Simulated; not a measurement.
`F[CH]([SiH3])[ZnH]` + `[SH][GaH2]` → `[ZnH][S][GaH2]` + `FC[SiH3]` at 500 K and 1 bar (ligand exchange at a Zn–C bond).

Calculated with an electronic-structure code (gas phase, PBE0-D4/def2-TZVP geometries, no zero-point term in ΔE). CBS: MP2 limit from def2 TZ/QZ plus the TZ coupled-cluster correction, frozen cores. For Ga outer-core shells are correlated without core-valence functions, which leaves a few kJ/mol of doubt a bond. Scalar relativity is left out up to krypton.

```
             species  CCSD(T)/CBS energy (Eh)  H − E (kJ/mol)  S (J/(mol·K))
`F[CH]([SiH3])[ZnH]`              -2208.26193           174.3          403.9
        `[SH][GaH2]`              -2323.53734            87.2          313.7
    `[ZnH][S][GaH2]`              -4101.94463            94.7          385.7
          `FC[SiH3]`               -429.90570           175.1          332.8
```

H − E and S are ideal-gas, rigid-rotor, harmonic terms from PBE0-D4/def2-TZVP, for one conformer and one mirror image of each species. 1 Eh = 2625.50 kJ/mol, R = 8.31446 J/(mol·K).

Task: By hand: ΔE, ΔH, ΔS and ΔG.

Result: ΔE = (-4101.94463) + (-429.90570) − (-2208.26193) − (-2323.53734) = -0.05106 Eh = -134.1 kJ/mol. Δ(H − E) = 94.7 + 175.1 − 174.3 − 87.2 = 8.3, so ΔH = -125.8 kJ/mol. ΔS = 385.7 + 332.8 − 403.9 − 313.7 = 0.9 J/(mol·K). ΔG = -125.8 − 500 × (0.9)/1000 = -126.2 kJ/mol.

Task: By hand: the equilibrium constant, and the temperature at which ΔG would vanish if ΔH and ΔS stayed fixed.

Result: log₁₀ K = −ΔG/(RT ln 10) = 13.2. ΔH and −TΔS have one sign here, so there is no such temperature.

The number of gas molecules stays the same, so ΔS is small and ΔH decides. A doubt of 5 kJ/mol in ΔE shifts log₁₀ K by 0.5 here. Other conformers and mirror images would add mixing entropy, several J/(mol·K) or more a flexible species. These are equilibria of isolated gas molecules and say nothing of rates. Largest T1 diagnostic: 0.015 (customary marks: 0.02 for closed shells, 0.045 for open ones).

ΔS is within the doubt of such terms, so its sign, and with it that verdict, could turn.

Wall times of runs on species here (5 to 9 atoms): PBE0-D4/def2-TZVP relaxation (4 runs), 8.5 to 18 s each; PBE0-D4/def2-TZVP vibrational analysis (4 runs), 30 s to 2.2 min each. They ran on 2 to 4 threads of Arm Neoverse V2 or Intel Xeon 6975P-C (where recorded). Some hosts were shared with other jobs. The program was a development build.
